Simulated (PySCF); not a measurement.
Atom-mapped SMILES (the numbers label the heavy atoms): `[F:1][CH2:2]/[CH:3]=[CH:4]/[CH2:5][CH2:6][C:7]([F:8])([F:9])[F:10]`. Hydrogens are named by the atom that carries them.

Theoretical values (PySCF 2.14): coordinates at the PBE0-D3(BJ)/def2-SVP level, shieldings: GIAO CAM-B3LYP/pcSseg-1. Isolated molecule, fast rotation and ring inversion assumed for equivalent nuclei, no relativistic terms, single conformer.

List the cross peaks expected in HSQC, COSY and HMBC spectra.

Results:



HSQC (one-bond C–H):
| δH | δC |
| --- | --- |
| 5.95 (H(C4)) | 136.5 (C4) |
| 5.59 (H(C3)) | 139.0 (C3) |
| 4.96 (H(C2)) | 83.9 (C2) |
| 2.22 (H(C5)) | 29.1 (C5) |
| 1.82 (H(C6)) | 39.0 (C6) |

COSY cross peaks (H two or three bonds apart, from the bond graph; peaks can be absent where the dihedral angle is near 90°):
| δH | δH |
| --- | --- |
| 5.95 (H(C4)) | 5.59 (H(C3)) |
| 5.95 (H(C4)) | 2.22 (H(C5)) |
| 5.59 (H(C3)) | 4.96 (H(C2)) |
| 2.22 (H(C5)) | 1.82 (H(C6)) |

HMBC (two and three bonds, from the bond graph):
| δH | δC |
| --- | --- |
| 5.95 (H(C4)) | 139.0 (C3), 83.9 (C2), 39.0 (C6), 29.1 (C5) |
| 5.59 (H(C3)) | 136.5 (C4), 83.9 (C2), 29.1 (C5) |
| 4.96 (H(C2)) | 139.0 (C3), 136.5 (C4) |
| 2.22 (H(C5)) | 139.0 (C3), 136.5 (C4), 133.8 (C7), 39.0 (C6) |
| 1.82 (H(C6)) | 136.5 (C4), 133.8 (C7), 29.1 (C5) |

Referencing at the same level of theory: 1H, 13C against TMS.

Short H···H contacts in this conformer between protons four or more bonds apart (candidates for NOE cross peaks, intensity ∝ r⁻⁶): H(C3)···H(C5) 2.42 Å, H(C4)···H(C6) 2.68 Å.

Shifts are as computed, not scaled to solution data. Of 1211 compounds with measured shifts, 218 miss one by over three times the rms of a fit or turn the order of signals round; such compounds aren't used in these exercises.

Timing: the CAM-B3LYP/pcSseg-1 NMR shielding run behind this (18 atoms in its input) needed 82 s on one thread of Arm Neoverse N1, with a peak memory of 1.1 GiB. The host was shared, so the time is rough.
